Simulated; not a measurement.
Reaction (substitution at a C–Ga bond): `C/C=[CH]\[GaH][SH]` + NH₃ → `C/C=C/N` + `[SH][GaH2]`

Isolated molecules relaxed with PBE0-D4/def2-TZVP; ΔE leaves out vibrations. CCSD(T)/CBS is the MP2 limit (def2-TZVPP, def2-QZVPP) plus CCSD(T) − MP2 in def2-TZVPP, frozen cores. This one scheme is used for every species. Double bonds are as drawn, so ΔE can hold a change between cis and trans. DFT in def2-TZVPP. B3LYP here is the variant with VWN-RPA as its local correlation; programs differ in this. For Ga outer-core shells are correlated without core-valence functions, which leaves a few kJ/mol of doubt a bond. Scalar relativity is left out up to krypton. One conformer a species, not always the lowest.

(1) Is it downhill or uphill in electronic energy at CCSD(T)/CBS, and by how much? (Estimate.)

(2) What do these levels give: PBE0-D4, B3LYP-D4, ωB97X-V, ωB97M-V, B2PLYP, PBE, r2SCAN, HF/def2-TZVPP, MP2/def2-TZVPP, HF/def2-QZVPP, HF/CBS(def2), MP2/CBS(def2)? (Best estimate.)

Largest T1 diagnostic among the species: 0.013.

## Answers

(1) The program gave: Uphill: ΔE = +12.9 kcal/mol.

(2) The program gave: PBE0-D4 9.0, B3LYP-D4 9.7, ωB97X-V 9.0, ωB97M-V 9.8, B2PLYP 9.6, PBE 7.1, r2SCAN 8.5, HF/def2-TZVPP 7.4, MP2/def2-TZVPP 13.3, HF/def2-QZVPP 7.2, HF/CBS(def2) 7.2, MP2/CBS(def2) 13.9 kcal/mol.

The D4 term adds +2.4 kcal/mol with B3LYP and +1.4 kcal/mol with PBE0; it sums over pairs of atoms, weighted by their polarisabilities, and B3LYP, whose exchange is more repulsive, gets the larger term. In def2-TZVPP, CCSD(T) changes the Hartree–Fock value by +4.8 kcal/mol (the triples alone add +0.6 kcal/mol) and MP2 changes it by +5.8 kcal/mol.

Wall times of runs on species here (4 to 12 atoms): PBE0-D4/def2-TZVPP single point (4 runs), 0.46 to 9 s each; wB97X-V/def2-TZVPP single point (4 runs), 1.9 to 18 s each; PBE0-D4/def2-TZVP relaxation (4 runs), 2.4 s to 1.8 min each; CCSD(T)/def2-TZVPP single point (4 runs), 1.6 s to 6.8 min each. They ran on 2 to 4 threads of various AMD EPYC, Arm Neoverse and Intel Xeon processors (where recorded). Some hosts were shared with other jobs. The program was a development build.
